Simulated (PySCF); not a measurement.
How a substituent moves the core levels near it

Parent: `BN(C)C`, numbered `[BH2:1][N:2]([CH3:3])[CH3:4]`. One hydrogen on B1 is replaced. Method: PySCF 2.14.0, delta-SCF UKS SCAN, pcX-2 on the ionised atom, pcseg-1 elsewhere, spin-free X2C. These are vertical core ionisation energies against the vacuum level, from separate self-consistent calculations with and without the core hole. Geometries: PBE0-D3(BJ)/def2-SVP; isolated species, one conformer each.

The parent's lines: B1 B 1s 194.92 eV; C3/C4 C 1s 291.71 eV; N2 N 1s 405.18 eV.

Question: Order the derivatives by the B 1s binding energy of the substituted atom, lowest first.
A. CH2SiH3: `CN(C)BC[SiH3]`
B. tBu: `CN(C)BC(C)(C)C`
C. OiPr: `CC(C)OBN(C)C`

Answer: B (194.52 eV), A (194.81 eV), C (195.52 eV).

How do the binding energies of the substituted atom and of the parent's carbons near it change?

Changes against the parent, in eV:

```
substituent        molecule  B 1s of the substituted atom  its change  C two bonds away (mean)
        tBu  CN(C)BC(C)(C)C                        194.52       -0.40                    -0.24
    CH2SiH3   CN(C)BC[SiH3]                        194.81       -0.11                    -0.17
       OiPr    CC(C)OBN(C)C                        195.52       +0.60                    -0.29
```

At the substituted atom the change runs from -0.40 eV (tBu) to +0.60 eV (OiPr). The mean size of the change is 0.37 eV at the site, 0.23 eV two bonds away.

List all computed levels of each derivative.

- `CN(C)BC(C)(C)C`: B 1s: 194.52 eV; C 1s: 289.65 (area 1), 290.06 (area 3), 291.47 (area 2) eV; N 1s: 404.80 eV
- `CN(C)BC[SiH3]`: B 1s: 194.81 eV; C 1s: 289.48 (area 1), 291.54 (area 2) eV; N 1s: 404.82 eV; Si 1s: 1846.13 eV; Si 2p3/2: 106.35 eV
- `CC(C)OBN(C)C`: B 1s: 195.52 eV; C 1s: 290.44 (area 2), 291.42 (area 2), 291.95 (area 1) eV; N 1s: 404.44 eV; O 1s: 537.64 eV

Areas count equivalent atoms. The 2p values aren't plain energy differences: one relaxed spin-free 2p hole is combined with a matrix within the shell (ground-state 2p orbital-energy differences and spin–orbit coupling). 2p3/2, the mean of its two sublevels, lies a third of the splitting below the shell's mean and 2p1/2 two thirds above it; the statistical areas are 2:1. 2 of these hole states are spin-contaminated (⟨S²⟩ up to 0.89, against 0.75; counted from 0.85) and less certain.

Cost: 4 timed runs behind this (inputs of 12 to 24 atoms) took 21 s to 1.9 min of wall time each, on one thread of various Arm Neoverse and Intel Xeon processors. The hosts were shared with other jobs, which can slow a run.
